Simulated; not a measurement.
Reactions of CH7AlSeSi, SMILES `[AlH2][CH2][SiH2][SeH]`.

Isolated molecules relaxed with PBE0-D4/def2-TZVP; ΔE leaves out vibrations. CCSD(T)/CBS is the MP2 limit (def2-TZVPP, def2-QZVPP) plus CCSD(T) − MP2 in def2-TZVPP, frozen cores. This one scheme is used for every species. DFT in def2-TZVPP. def2 core potentials past Kr. For Br, Hf, Se outer-core shells are correlated without core-valence functions, which leaves a few kJ/mol of doubt a bond. Scalar relativity is left out up to krypton. Each species was taken in one conformer, which may not be the lowest. Close contacts that the SMILES don't draw, and that count in the energies: Se···Al 2.70 Å in `[AlH2][CH2][SiH2][SeH]`.

```tsv
reaction	PBE-D4 (kcal/mol)	PBE0-D4 (kcal/mol)
`[AlH2][CH2][SiH2][SeH]` + `CBCl` → `ClB[SeH]` + `C[SiH2][CH2][AlH2]`	9.8	10.5
`[AlH2][CH2][SiH2][SeH]` + `CN(C)[SiH2]O` → `O[SiH2][SiH2][SeH]` + `CN(C)[CH2][AlH2]`	43.1	45.2
`[AlH2][CH2][SiH2][SeH]` + HCl → `Cl[SiH2][SeH]` + `[CH3][AlH2]`	-7.1	-7.6
`[AlH2][CH2][SiH2][SeH]` + `OCS` → `[AlH2][CH2]OCS` + `[SiH3][SeH]`	33.6	34.8
`[AlH2][CH2][SiH2][SeH]` + HCl → `[AlH2][CH2]Cl` + `[SiH3][SeH]`	32.0	32.6
`[AlH2][CH2][SiH2][SeH]` + `SC1C[SiH2]1` → `[AlH2][CH]1C[SiH2]1` + `SC[SiH2][SeH]`	9.5	9.6
`[AlH2][CH2][SiH2][SeH]` + `OPO` → `OP(O)[SeH]` + `[AlH2][CH2][SiH3]`	16.3	18.1
`[AlH2][CH2][SiH2][SeH]` + `[F][Hf]([F])([SeH])[SeH]` → `[F][Hf]([SeH])([SeH])[SeH]` + `F[SiH2][CH2][AlH2]`	14.8	13.0
`[AlH2][CH2][SiH2][SeH]` + `[AlH3]` → `[SiH3][SeH]` + `[AlH2][CH2][AlH2]`	6.9	7.1
`[AlH2][CH2][SiH2][SeH]` + `CO[SiH](O)Br` → `O[SiH](Br)[O][AlH2]` + `CC[SiH2][SeH]`	-34.1	-35.7
```

Give the CCSD(T)/CBS values in the same order. (Best estimate.)

The calculation gave: 8.9, 47.2, -9.1, 34.1, 31.4, 8.4, 18.1, 8.8, 5.7, -39.5 kcal/mol.

Largest T1 diagnostic: 0.014, for `[F][Hf]([F])([SeH])[SeH]`.

Wall-clock times of runs on species here (2 to 15 atoms): PBE-D4/def2-TZVPP single point (28 runs), 0.25 to 6.5 s each on 2 to 4 threads, plus one NVIDIA H100 GPU for one of the runs; PBE0-D4/def2-TZVP vibrational analysis (21 runs), 1.5 s to 5.3 min each on 2 to 4 threads, plus one NVIDIA H100 GPU for one of the runs. They ran on various AMD EPYC, Arm Neoverse and Intel Xeon processors (where recorded). Some hosts and some GPUs were shared, and the program was a development build.
